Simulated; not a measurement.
Values are calculated unless marked as measured or tabulated.
Q: All-electron atom: Pa IV in [Rn] 5f2. Code: a radial shooting solver on a logarithmic mesh with Libxc functionals. Model: scalar-relativistic Kohn-Sham, PBEsol, spin-polarised, spherical densities, finite nucleus; open shells are filled with parallel spins first (spin-orbit coupling, left out, can overturn this in heavy ions); Fermi nuclear charge, rms radius 5.6995 fm. Some entries of the table are withheld. Estimate them.

orbital  occ.  eigenvalue (eV)  <1/r> (bohr^-1)  r(max) (bohr)
1s down     1        -112874.4            120.2       0.008293
1s up       1        -112874.4            120.2       0.008293
2s up       1        -21037.63            28.33        0.04915
2s down     1        -21037.63            28.33        0.04915
2p up       3        -17561.32            23.81        0.04185
2p down     3        -17561.32            23.81        0.04185
3s up       1        -5307.922            10.45         0.1390
3s down     1        -5307.764            10.45         0.1390
3p up       3        -4339.569            9.180         0.1414
3p down     3        -4339.406            9.180         0.1414
3d up       5        -3481.688            8.529         0.1155
3d down     5        -3481.561            8.529         0.1155
4s up       1        -1358.481            4.558         0.3097
4s down     1        -1358.371            4.558         0.3097
4p up       3        -1041.788            4.022         0.3305
4p down     3        -1041.693            4.022         0.3305
4d up       5        -717.2018            3.633         0.3337
4d down     5        -717.0992            3.633         0.3337
4f up       7        -371.3022            3.287         0.2906
4f down     7        -371.1445            3.287         0.2907
5s up       1        -316.6843            2.044         0.6464
5s down     1        -316.1354            2.047         0.6461
5p up       3        -219.4572            1.765         0.7181
5p down     3        -218.7115            1.768         0.7175
5d up       5              (1)            1.456         0.8158
5d down     5              (2)            1.459         0.8146
6s up       1         -68.4012              (3)          1.382
6s down     1         -67.2532              (4)          1.383
6p up       3         -44.7304              (5)          1.643
6p down     3         -43.7858              (6)          1.647
5f up       2         -24.7961           0.8932          1.109
5f down     0         -23.7092           0.8877          1.107

A: 
(1) 5d up eigenvalue (eV): -115.7996
(2) 5d down eigenvalue (eV): -114.8193
(3) 6s up <1/r> (bohr^-1): 0.8756
(4) 6s down <1/r> (bohr^-1): 0.8729
(5) 6p up <1/r> (bohr^-1): 0.7085
(6) 6p down <1/r> (bohr^-1): 0.7040

The calculation behind this took 0.28 s of wall time on one thread (processor not recorded).
